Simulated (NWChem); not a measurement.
C2HCl2 cation

```xyz
5

Cl     0.2599    -2.0800     0.0000
C     -0.2427    -0.6026     0.0000
C     -0.6789     0.6214     0.0000
Cl     0.3247     1.9804     0.0000
H     -1.7783     0.7561     0.0000
```
Atoms are numbered in this order, from 1.

Results from NWChem. Pople sets run with spherical d functions. Structure relaxed at the PBE0/def2-SVP level. GIAO values for the isolated, static molecule; σ is the absolute isotropic shielding, δ = σ(reference) − σ with the isolated reference molecule computed at the same levels (13C: tetramethylsilane, 1H: tetramethylsilane).

For level B3LYP/IGLO-III:

- σ Cl1 (ppm) = 3.9
- δ C2 (ppm) = 463.2
- δ C3 (ppm) = 102.3
- σ Cl4 (ppm) = 826.4
- δ H5 (ppm) = 10.34

Question: How do the values read with level B3LYP/6-31G* instead?

Answer: 
- σ Cl1 (ppm) = 86.2
- δ C2 (ppm) = 420.4
- δ C3 (ppm) = 89.9
- σ Cl4 (ppm) = 859.6
- δ H5 (ppm) = 9.73
